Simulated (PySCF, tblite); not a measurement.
Isomers of C6H5NO. Computed values, GFN2-xTB/tblite, gas phase, harmonic and unscaled. The method is semi-empirical: single wavenumbers can be off by several per cent or more. One conformer each.

Electronic energies: PBE0/pcSseg-1 single points on the GFN2-xTB geometries (PySCF, gas phase).

```tsv
SMILES	electronic energy, lowest = 0 (kJ/mol)
CC(=O)C#CCC#N	69.3
O=Nc1ccccc1	25.8
C=C(C#N)C(C)=C=O	0.0
```

How do GFN2-xTB zero-point energies change the relative energies?

| SMILES | ZPE (kJ/mol) | of it from modes above 1550 cm⁻¹ | electronic (kJ/mol) | with ZPE, lowest = 0 (kJ/mol) | lowest mode (cm⁻¹) | rings |
| --- | --- | --- | --- | --- | --- | --- |
| C=C(C#N)C(C)=C=O | 240.4 | 129.3 | 0.0 | 0.0 | 56 | 0 |
| O=Nc1ccccc1 | 245.7 | 111.4 | 25.8 | 31.2 | 57 | 1 |
| CC(=O)C#CCC#N | 237.7 | 128.6 | 69.3 | 66.7 | 19 | 0 |

The zero-point energies span 8.0 kJ/mol, from `CC(=O)C#CCC#N` to `O=Nc1ccccc1`. The order is unchanged.

And how do the electronic energies of GFN2-xTB itself compare?

`C=C(C#N)C(C)=C=O` 0.0; `O=Nc1ccccc1` 45.4; `CC(=O)C#CCC#N` 44.1 kJ/mol, lowest = 0. Against the energies above, taken from the same isomer `C=C(C#N)C(C)=C=O`, the largest difference is 25.2 kJ/mol.

Wall-clock times with 13 atoms in the input, where recorded: PBE0/pcSseg-1 NMR shielding in PySCF (3 runs), 12 to 25 s each. They ran on one thread of AMD EPYC 9R45 or Intel Xeon Platinum 8488C (where recorded). Some hosts were shared, so the times are rough.
